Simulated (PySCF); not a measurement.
PySCF input file for Si(H)(F)(Et)(OH) (C2H7FOSi), SMILES CC[SiH](O)F, PBE0/def2-TZVP. Coordinates come from a PBE-D3(BJ)/def2-SVP optimisation. The values are those of a single conformer.

```python
import numpy as np
from pyscf import gto, scf, dft, lo
from pyscf.data import radii
from pyscf.prop.polarizability import rks as pol

mol = gto.M(
    atom='''
    Si   -0.44382069    0.37012988    0.24070355
    O    -1.20184656   -1.02505192    0.76427354
    F    -1.40599571    1.16177026   -0.83147518
    C     1.18173354    0.01938817   -0.63053590
    C     2.18390267   -0.76581228    0.22846399
    H    -0.31066583    1.21922816    1.46266897
    H    -1.30376714   -1.72226622    0.09315110
    H     0.95088279   -0.52724235   -1.57250613
    H     1.61031032    0.99309674   -0.95554944
    H     2.45622132   -0.20838692    1.14870151
    H     3.12485755   -0.97541361   -0.31965889
    H     1.76056712   -1.73780656    0.55486292
    ''',
    basis='def2-TZVP',
    charge=0,
    spin=0,
    max_memory=1600,
    verbose=4,
)
mf = dft.RKS(mol, xc='pbe0').density_fit(auxbasis='def2-universal-jkfit')
mf.grids.level = 3
mf.conv_tol = 1e-10
mf.max_cycle = 100
mf.kernel()
mf.analyze()

# [left out here: the lines that compute and print the populations, bond orders and multipoles]
```

It prints:

```
PySCF version 2.14.0

[INPUT] verbose = 4
[INPUT] num. atoms = 12
[INPUT] num. electrons = 50
[INPUT] charge = 0
[INPUT] spin (= nelec alpha-beta = 2S) = 0
[INPUT] symmetry False subgroup None
[INPUT] Mole.unit = angstrom
[INPUT] Symbol           X                Y                Z      unit          X                Y                Z       unit  Magmom
[INPUT]  1 Si    -0.443820690000   0.370129880000   0.240703550000 AA   -0.838699552515   0.699444103718   0.454863786711 Bohr   0.0
[INPUT]  2 O     -1.201846560000  -1.025051920000   0.764273540000 AA   -2.271160842151  -1.937067392260   1.444267674852 Bohr   0.0
[INPUT]  3 F     -1.405995710000   1.161770260000  -0.831475180000 AA   -2.656946824213   2.195427611065  -1.571260369573 Bohr   0.0
[INPUT]  4 C      1.181733540000   0.019388170000  -0.630535900000 AA    2.233152742813   0.036638331357  -1.191540162706 Bohr   0.0
[INPUT]  5 C      2.183902670000  -0.765812280000   0.228463990000 AA    4.126977929006  -1.447175472029   0.431734370425 Bohr   0.0
[INPUT]  6 H     -0.310665830000   1.219228160000   1.462668970000 AA   -0.587073334961   2.304007305757   2.764043764200 Bohr   0.0
[INPUT]  7 H     -1.303767140000  -1.722266220000   0.093151100000 AA   -2.463762824807  -3.254611469390   0.176030067202 Bohr   0.0
[INPUT]  8 H      0.950882790000  -0.527242350000  -1.572506130000 AA    1.796908049662  -0.996343642772  -2.971605914900 Bohr   0.0
[INPUT]  9 H      1.610310320000   0.993096740000  -0.955549440000 AA    3.043045480361   1.876680853798  -1.805726740082 Bohr   0.0
[INPUT] 10 H      2.456221320000  -0.208386920000   1.148701510000 AA    4.641585596118  -0.393794206742   2.170731252774 Bohr   0.0
[INPUT] 11 H      3.124857550000  -0.975413610000  -0.319658890000 AA    5.905124947779  -1.843264581073  -0.604067755382 Bohr   0.0
[INPUT] 12 H      1.760567120000  -1.737806560000   0.554862920000 AA    3.326989680714  -3.283978455873   1.048538955476 Bohr   0.0

nuclear repulsion = 246.486300223486
[...]
MO #161 energy= 3.8085656334565    occ= 0
MO #162 energy= 3.90263243128843   occ= 0
MO #163 energy= 3.9328219644989    occ= 0
MO #164 energy= 4.00082307938706   occ= 0
MO #165 energy= 4.09300961168661   occ= 0
MO #166 energy= 4.18845126440719   occ= 0
MO #167 energy= 4.30179167906482   occ= 0
MO #168 energy= 4.36732921749162   occ= 0
MO #169 energy= 4.41098337287412   occ= 0
MO #170 energy= 4.49877411072064   occ= 0
MO #171 energy= 4.78018539443217   occ= 0
MO #172 energy= 5.15124929290804   occ= 0
MO #173 energy= 5.16259529398301   occ= 0
MO #174 energy= 5.21423041613882   occ= 0
MO #175 energy= 5.22434537313043   occ= 0
MO #176 energy= 5.41435131868821   occ= 0
MO #177 energy= 5.4721750096021    occ= 0
MO #178 energy= 6.15164299421845   occ= 0
MO #179 energy= 6.24522446857981   occ= 0
MO #180 energy= 6.37584687081031   occ= 0
MO #181 energy= 6.43141147709888   occ= 0
MO #182 energy= 6.52120334928837   occ= 0
MO #183 energy= 6.56932111486794   occ= 0
MO #184 energy= 6.60904359175466   occ= 0
MO #185 energy= 6.86117284159989   occ= 0
MO #186 energy= 6.90167775137256   occ= 0
MO #187 energy= 6.90571673264626   occ= 0
MO #188 energy= 6.9158012283696    occ= 0
MO #189 energy= 6.93601938319984   occ= 0
MO #190 energy= 6.9551571492691    occ= 0
MO #191 energy= 7.00601033174471   occ= 0
MO #192 energy= 7.0320515258536    occ= 0
MO #193 energy= 7.25974362764335   occ= 0
MO #194 energy= 8.36741348317207   occ= 0
MO #195 energy= 8.37535694775159   occ= 0
MO #196 energy= 8.6015042372342    occ= 0
MO #197 energy= 8.63253168147891   occ= 0
MO #198 energy= 8.7884166008358    occ= 0
MO #199 energy= 11.6629029299524   occ= 0
MO #200 energy= 22.2964519306099   occ= 0
MO #201 energy= 22.329114136448    occ= 0
MO #202 energy= 43.5677677698491   occ= 0
MO #203 energy= 57.0264397080609   occ= 0
 ** Mulliken pop on meta-lowdin orthogonal AOs  **
 ** Mulliken pop  **
pop of  0 Si 1s           1.99999
pop of  0 Si 2s           1.99972
pop of  0 Si 3s           0.91893
pop of  0 Si 4s           0.00626
pop of  0 Si 5s           0.00035
pop of  0 Si 2px          1.99990
pop of  0 Si 2py          1.99989
pop of  0 Si 2pz          1.99989
pop of  0 Si 3px          0.54566
pop of  0 Si 3py          0.53141
pop of  0 Si 3pz          0.63605
pop of  0 Si 4px          0.01169
pop of  0 Si 4py          0.00982
pop of  0 Si 4pz          0.01316
pop of  0 Si 5px          0.00152
pop of  0 Si 5py          0.00171
pop of  0 Si 5pz          0.00123
pop of  0 Si 6px          0.00011
pop of  0 Si 6py          0.00012
pop of  0 Si 6pz          0.00009
pop of  0 Si 3dxy         0.00983
pop of  0 Si 3dyz         0.01383
pop of  0 Si 3dz^2        0.01109
pop of  0 Si 3dxz         0.00811
pop of  0 Si 3dx2-y2      0.01348
pop of  0 Si 4dxy         0.00305
pop of  0 Si 4dyz         0.00422
pop of  0 Si 4dz^2        0.00202
pop of  0 Si 4dxz         0.00320
pop of  0 Si 4dx2-y2      0.00258
pop of  0 Si 4f-3         0.00084
pop of  0 Si 4f-2         0.00059
pop of  0 Si 4f-1         0.00071
pop of  0 Si 4f+0         0.00048
pop of  0 Si 4f+1         0.00046
pop of  0 Si 4f+2         0.00131
pop of  0 Si 4f+3         0.00073
pop of  1 O 1s            1.99996
pop of  1 O 2s            1.64830
pop of  1 O 3s            0.00259
pop of  1 O 4s            0.00115
pop of  1 O 5s            0.00010
pop of  1 O 2px           1.83849
pop of  1 O 2py           1.52565
pop of  1 O 2pz           1.69620
pop of  1 O 3px           0.00516
pop of  1 O 3py           0.00419
pop of  1 O 3pz           0.00317
pop of  1 O 4px           0.00065
pop of  1 O 4py           0.00125
pop of  1 O 4pz           0.00082
pop of  1 O 3dxy          0.00161
pop of  1 O 3dyz          0.00409
pop of  1 O 3dz^2         0.00302
pop of  1 O 3dxz          0.00229
pop of  1 O 3dx2-y2       0.00142
pop of  1 O 4dxy          0.00031
pop of  1 O 4dyz          0.00025
pop of  1 O 4dz^2         0.00032
pop of  1 O 4dxz          0.00024
pop of  1 O 4dx2-y2       0.00024
pop of  1 O 4f-3          0.00021
pop of  1 O 4f-2          0.00013
pop of  1 O 4f-1          0.00016
pop of  1 O 4f+0          0.00005
pop of  1 O 4f+1          0.00001
pop of  1 O 4f+2          0.00029
pop of  1 O 4f+3          0.00024
pop of  2 F 1s            1.99997
pop of  2 F 2s            1.85334
pop of  2 F 3s            0.00222
pop of  2 F 4s            0.00048
pop of  2 F 5s            0.00006
pop of  2 F 2px           1.88048
pop of  2 F 2py           1.89294
pop of  2 F 2pz           1.86963
pop of  2 F 3px           0.00159
pop of  2 F 3py           0.00195
pop of  2 F 3pz           0.00172
pop of  2 F 4px           0.00063
pop of  2 F 4py           0.00061
pop of  2 F 4pz           0.00079
pop of  2 F 3dxy          0.00148
pop of  2 F 3dyz          0.00167
pop of  2 F 3dz^2         0.00127
pop of  2 F 3dxz          0.00220
pop of  2 F 3dx2-y2       0.00105
pop of  2 F 4dxy          0.00027
pop of  2 F 4dyz          0.00029
pop of  2 F 4dz^2         0.00020
pop of  2 F 4dxz          0.00041
pop of  2 F 4dx2-y2       0.00018
pop of  2 F 4f-3          0.00002
pop of  2 F 4f-2          0.00008
pop of  2 F 4f-1          0.00003
pop of  2 F 4f+0          0.00003
pop of  2 F 4f+1          0.00005
pop of  2 F 4f+2          0.00004
pop of  2 F 4f+3          0.00002
pop of  3 C 1s            1.99991
pop of  3 C 2s            1.06801
pop of  3 C 3s            0.00161
pop of  3 C 4s            0.00299
pop of  3 C 5s            0.00025
pop of  3 C 2px           1.16183
pop of  3 C 2py           1.10362
pop of  3 C 2pz           1.12231
pop of  3 C 3px           0.00156
pop of  3 C 3py           0.00190
pop of  3 C 3pz           0.00212
pop of  3 C 4px           0.00130
pop of  3 C 4py           0.00043
pop of  3 C 4pz           0.00050
pop of  3 C 3dxy          0.00087
pop of  3 C 3dyz          0.00104
pop of  3 C 3dz^2         0.00058
pop of  3 C 3dxz          0.00170
pop of  3 C 3dx2-y2       0.00131
pop of  3 C 4dxy          0.00044
pop of  3 C 4dyz          0.00032
pop of  3 C 4dz^2         0.00031
pop of  3 C 4dxz          0.00025
pop of  3 C 4dx2-y2       0.00023
pop of  3 C 4f-3          0.00007
pop of  3 C 4f-2          0.00060
pop of  3 C 4f-1          0.00042
pop of  3 C 4f+0          0.00011
pop of  3 C 4f+1          0.00006
pop of  3 C 4f+2          0.00049
pop of  3 C 4f+3          0.00035
pop of  4 C 1s            1.99991
pop of  4 C 2s            1.03512
pop of  4 C 3s            0.00201
pop of  4 C 4s            0.00097
pop of  4 C 5s            0.00002
pop of  4 C 2px           1.08176
pop of  4 C 2py           1.09960
pop of  4 C 2pz           1.09544
pop of  4 C 3px           0.00191
pop of  4 C 3py           0.00177
pop of  4 C 3pz           0.00183
pop of  4 C 4px           0.00038
pop of  4 C 4py           0.00028
pop of  4 C 4pz           0.00031
pop of  4 C 3dxy          0.00091
pop of  4 C 3dyz          0.00105
pop of  4 C 3dz^2         0.00057
pop of  4 C 3dxz          0.00096
pop of  4 C 3dx2-y2       0.00067
pop of  4 C 4dxy          0.00010
pop of  4 C 4dyz          0.00015
pop of  4 C 4dz^2         0.00011
pop of  4 C 4dxz          0.00022
pop of  4 C 4dx2-y2       0.00024
pop of  4 C 4f-3          0.00003
pop of  4 C 4f-2          0.00057
pop of  4 C 4f-1          0.00036
pop of  4 C 4f+0          0.00010
pop of  4 C 4f+1          0.00006
pop of  4 C 4f+2          0.00048
pop of  4 C 4f+3          0.00029
pop of  5 H 1s            1.11238
pop of  5 H 2s            0.00384
pop of  5 H 3s            0.00097
pop of  5 H 2px           0.00013
pop of  5 H 2py           0.00171
pop of  5 H 2pz           0.00324
pop of  6 H 1s            0.63383
pop of  6 H 2s            0.00680
pop of  6 H 3s            0.00560
pop of  6 H 2px           0.00157
pop of  6 H 2py           0.00102
pop of  6 H 2pz           0.00123
pop of  7 H 1s            0.87281
pop of  7 H 2s            0.00395
pop of  7 H 3s            0.00202
pop of  7 H 2px           0.00012
pop of  7 H 2py           0.00017
pop of  7 H 2pz           0.00055
pop of  8 H 1s            0.86505
pop of  8 H 2s            0.00373
pop of  8 H 3s            0.00204
pop of  8 H 2px           0.00021
pop of  8 H 2py           0.00051
pop of  8 H 2pz           0.00014
pop of  9 H 1s            0.88059
pop of  9 H 2s            0.00368
pop of  9 H 3s            0.00205
pop of  9 H 2px           0.00012
pop of  9 H 2py           0.00019
pop of  9 H 2pz           0.00052
pop of  10 H 1s           0.87716
pop of  10 H 2s           0.00389
pop of  10 H 3s           0.00208
pop of  10 H 2px          0.00052
pop of  10 H 2py          0.00008
pop of  10 H 2pz          0.00021
pop of  11 H 1s           0.88050
pop of  11 H 2s           0.00392
pop of  11 H 3s           0.00208
pop of  11 H 2px          0.00012
pop of  11 H 2py          0.00059
pop of  11 H 2pz          0.00013
 [note: PySCF takes these on meta-Lowdin orbitals]
 ** Mulliken atomic charges  **
charge of    0Si =      1.24598
charge of    1O =     -0.74255
charge of    2F =     -0.51571
charge of    3C =     -0.47749
charge of    4C =     -0.32817
charge of    5H =     -0.12227
charge of    6H =      0.34995
charge of    7H =      0.12038
charge of    8H =      0.12831
charge of    9H =      0.11285
charge of   10H =      0.11608
charge of   11H =      0.11266
Dipole moment(X, Y, Z, Debye):  1.79534, -1.33736, -0.72491
Mulliken charges [ 0.674  -0.5304 -0.3369 -0.3608 -0.3646 -0.046   0.3251  0.1257  0.1303
  0.129   0.1312  0.1232] spin [0. 0. 0. 0. 0. 0. 0. 0. 0. 0. 0. 0.]
lowdin charges [ 0.0958 -0.1295 -0.0332 -0.4144 -0.3389 -0.0355  0.1859  0.1475  0.1504
  0.1258  0.1219  0.1242] spin [0. 0. 0. 0. 0. 0. 0. 0. 0. 0. 0. 0.]
meta_lowdin charges [ 1.246  -0.7426 -0.5157 -0.4775 -0.3282 -0.1223  0.3499  0.1204  0.1283
  0.1128  0.1161  0.1127] spin [0. 0. 0. 0. 0. 0. 0. 0. 0. 0. 0. 0.]
IAO charges [ 1.4011 -0.7895 -0.5473 -0.5925 -0.4116 -0.1588  0.3666  0.1486  0.1568
  0.1412  0.1446  0.141 ] spin [0. 0. 0. 0. 0. 0. 0. 0. 0. 0. 0. 0.]
bond order Si1-O2: Mayer 1.185, Wiberg (Lowdin) 1.659
bond order Si1-F3: Mayer 1.062, Wiberg (Lowdin) 1.641
bond order Si1-C4: Mayer 1.003, Wiberg (Lowdin) 1.122
bond order Si1-C5: Mayer 0.026, Wiberg (Lowdin) 0.165
bond order C4-C5: Mayer 0.986, Wiberg (Lowdin) 1.320
bond order Si1-H6: Mayer 0.945, Wiberg (Lowdin) 0.910
bond order Si1-H7: Mayer 0.033, Wiberg (Lowdin) 0.107
bond order O2-H7: Mayer 0.874, Wiberg (Lowdin) 1.013
bond order C4-H8: Mayer 0.934, Wiberg (Lowdin) 0.841
bond order C4-H9: Mayer 0.933, Wiberg (Lowdin) 0.841
bond order C5-H10: Mayer 0.969, Wiberg (Lowdin) 0.906
bond order C5-H11: Mayer 0.963, Wiberg (Lowdin) 0.908
bond order C5-H12: Mayer 0.967, Wiberg (Lowdin) 0.906
dipole / D [ 1.7953 -1.3374 -0.7249] traceless quadrupole (Buckingham) / D A [[-1.5029  4.1241  0.5041]
 [ 4.1241  3.4891  5.0416]
 [ 0.5041  5.0416 -1.9862]]
ESP charges [ 0.7361 -0.658  -0.3404 -0.2315 -0.2757 -0.0846  0.4247  0.0861  0.0858
  0.0837  0.0965  0.0773]
Isotropic polarizability 51.9281794465
Polarizability anisotropy 5.54810818654
 [note: PySCF takes this from the diagonal elements only; the off-diagonal ones (xy -2.09, xz -1.15, yz 0.25 bohr^3) make the rotation-invariant anisotropy larger]
```

Self-consistency was reached.

Cost: around 60 core-seconds (rough).
